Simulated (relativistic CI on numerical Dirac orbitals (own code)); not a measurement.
## No³⁺: resonant inelastic scattering at the N4,5 edge

Computed with this model: Dirac-Coulomb-Breit CI, KLI orbitals optimised for each configuration, model QED (radiative potential, 1s self-energy scaled to tabulated hydrogen-like ionisation energies), Kramers-Heisenberg scattering through one core-hole configuration in a parametric crystal field, unscaled Slater integrals; configurations [Rn] 5f13 → [Kr] 4d9 4f14 5s2 5p6 5d10 5f14 6s2 6p6; 10 K; core-hole width 3 eV; summed over polarisations. Incident energies are the highest absorption maxima for each field (at most a few, so the weaker spin-orbit partner edge can be absent), on the computed scale of the free ion. Intensities are in per cent of the strongest line above 0.02 eV; levels within 1 cm⁻¹ are merged; final levels count from the ground level, the first row holds all elastic scattering, lines under 0.4 are left out and each table stops after 24 rows. The scale of the Slater integrals is a model choice and moves the terms in proportion.

Field parameters in Wybourne normalisation. The field is a parameter set, without covalency.

S is read from ⟨S²⟩ = S(S + 1).

D3d, B20 = 3850, B40 = 990, B43 = 2380, B60 = -1030, B63 = 1040, B66 = 1200 cm⁻¹:

| Final level (eV) | Degeneracy | Irrep | S | 1070.9 eV |
| --- | --- | --- | --- | --- |
| 0.000 | 2 | Γ4 | 0.50 | 155.2 |
| 0.064 | 2 | Γ5+Γ6 | 0.50 | 100.0 |
| 0.209 | 2 | Γ4 | 0.50 | 32.0 |
| 0.297 | 2 | Γ4 | 0.50 | 7.7 |
| 2.292 | 2 | Γ4 | 0.50 | 8.9 |
| 2.415 | 2 | Γ5+Γ6 | 0.50 | 8.9 |
| 2.564 | 2 | Γ4 | 0.50 | 2.2 |

D3d, B20 = -2950, B40 = 3690, B43 = 3090, B60 = 1050, B63 = -1670, B66 = 1790 cm⁻¹:

```json
{"Final level (eV)": "0.000", "Degeneracy": "2", "Irrep": "Γ4", "S": "0.50", "1071 eV": "255.2"}
{"Final level (eV)": "0.248", "Degeneracy": "2", "Irrep": "Γ4", "S": "0.50", "1071 eV": "100.0"}
{"Final level (eV)": "0.287", "Degeneracy": "2", "Irrep": "Γ4", "S": "0.50", "1071 eV": "32.1"}
{"Final level (eV)": "0.294", "Degeneracy": "2", "Irrep": "Γ5+Γ6", "S": "0.50", "1071 eV": "38.3"}
{"Final level (eV)": "2.348", "Degeneracy": "2", "Irrep": "Γ4", "S": "0.50", "1071 eV": "18.4"}
{"Final level (eV)": "2.553", "Degeneracy": "2", "Irrep": "Γ4", "S": "0.50", "1071 eV": "4.6"}
{"Final level (eV)": "2.574", "Degeneracy": "2", "Irrep": "Γ5+Γ6", "S": "0.50", "1071 eV": "7.8"}
```

For the first field the strongest loss at the lowest incident energy is the level at 0.06 eV (S = 0.50, against 0.50 in the thermal ground state).
